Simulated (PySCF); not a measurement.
Isomers of C4H9B, one conformer each; single-point electronic energies without zero-point terms and without any empirical dispersion term.

All values: PBE0/pcSseg-1 (PySCF, non-relativistic), each on one gas-phase PBE0-D3(BJ)/def2-SVP geometry that isn't relaxed in the solvent. The solvent is an IEF-PCM continuum (Bondi radii, 1.10 Å for H, scaled by 1.2). The model holds no explicit solvent molecules, cavitation or dispersion.

```tsv
isomer	relative energy, gas (kcal/mol)	dipole (D)
`C=C(C)BC`	0.0	0.67
`CBC1CC1`	2.3	0.65
```

Question: How do the relative energies look in dichloromethane (ε = 8.93)?

Answer: 
```tsv
isomer	relative energy, solvent (kcal/mol)	E(solvent) − E(gas) (kcal/mol)	dipole in solvent (D)
`C=C(C)BC`	0.0	-1.2	0.86
`CBC1CC1`	2.4	-1.1	0.81
```

The order is unchanged. Conformers: `[CH2:1]=[C:2]([CH3:3])[BH:4][CH3:5]` with C1–C2–B4–C5 180°; `[CH3:1][BH:2][CH:3]1[CH2:4][CH2:5]1` with C1–B2–C3–C4 153°. The gains span 0.1 kcal/mol, the gas-phase energies 2.3 kcal/mol.

Timing: 4 timed runs behind this (PBE0/pcSseg-1 NMR shielding; inputs of 14 atoms) took 8 to 12 s of wall time each, on one thread of Arm Neoverse V2. The hosts were shared with other jobs, which can slow a run.
